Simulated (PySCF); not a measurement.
Compound: C7H8FN.
Cartesian coordinates in Å at the GFN2-xTB level; atoms count from 1:
```xyz
17
C7H8FN angstrom
C     -2.574    0.649   -0.055
N     -1.600   -0.339   -0.450
C     -0.276   -0.254   -0.103
C      0.560   -1.360   -0.302
C      1.906   -1.295   -0.013
C      2.471   -0.130    0.483
C      1.638    0.954    0.673
F      2.160    2.106    1.158
C      0.286    0.922    0.398
H     -2.632    0.771    1.033
H     -2.323    1.613   -0.500
H     -3.551    0.347   -0.426
H     -1.949   -1.276   -0.569
H      0.133   -2.275   -0.688
H      2.529   -2.163   -0.172
H      3.520   -0.061    0.719
H     -0.305    1.803    0.578
```

Method: PySCF, TDDFT B3LYP/def2-SVPD, vertical, gas phase, core orbitals frozen in the response.

Transition dipole moments from the ground state, in atomic units and in the frame of the coordinates above (overall signs are arbitrary), for the states with f of 0.002 or more among the lowest 8:

```
state  E (hartree)      μx      μy      μz
   S1       0.1726   0.085   0.493   0.174
   S3       0.1994   1.278  -0.162   0.122
   S4       0.2128  -0.136   0.086  -0.239
   S7       0.2342  -0.567   0.705   0.118
   S8       0.2391   0.341   0.260   0.046
```

**Question.** Work out the oscillator strengths.

**Answer.** f = (2/3) ΔE |μ|² with ΔE in hartree (27.2114 eV).

```
state  |μ|² (au)  |μ| (D)      f
   S1      0.280     1.35  0.032
   S3      1.674     3.29  0.222
   S4      0.083     0.73  0.012
   S7      0.833     2.32  0.130
   S8      0.186     1.10  0.030
```

**Question.** What angle do the transition dipoles of S1 and S3 make?

**Answer.** |cos θ| = |μa·μb| / (|μa| |μb|) = 0.07, so θ ≈ 86° (taken between 0 and 90°, since the signs are arbitrary).

**Question.** What peak molar absorption coefficient would the strongest computed level give as a lone Gaussian band 0.3 eV wide at half height?

**Answer.** ε(max) = 2.175×10⁸ f / FWHM, with the width in cm⁻¹. S3: 2.175×10⁸ × 0.2225 / 2420 ≈ 20000 L mol⁻¹ cm⁻¹.

Time: 49 s (grids of density and orbitals included); peak memory 0.98 GiB. Hardware: one thread, Arm Neoverse V2 (aarch64), shared host.

One conformer stands for the species.
